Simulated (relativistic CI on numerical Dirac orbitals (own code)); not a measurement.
Db3+ (6d2) in a crystal field

Calculated by Dirac-Coulomb-Breit CI, KLI orbitals optimised for each configuration, QED by a radiative potential, valence Slater integrals scaled by 0.75, one configuration in a parametric crystal field (own radial code).

Field parameters in Wybourne normalisation: Oh B⁴₀ = 21Dq, B⁴₄ = √(5/14) B⁴₀. The field is a parameter set, without covalency.

S is read from ⟨S²⟩ = S(S + 1).

Levels (cm⁻¹, degeneracy): 0 (2), 682 (3), 6810 (3), 7785 (1), 11147 (3), 12607 (2), 16837 (1), 18670 (3), 19431 (3), 19741 (1), 20091 (2), 23713 (3).

Q: Which field gives this pattern?
A. Oh, 10Dq = 32900 cm⁻¹
B. Oh, 10Dq = 14100 cm⁻¹
C. Oh, 10Dq = 26650 cm⁻¹
D. Oh, 10Dq = 7850 cm⁻¹

A: B. Oh, 10Dq = 14100 cm⁻¹, ground level with S = 0.94.
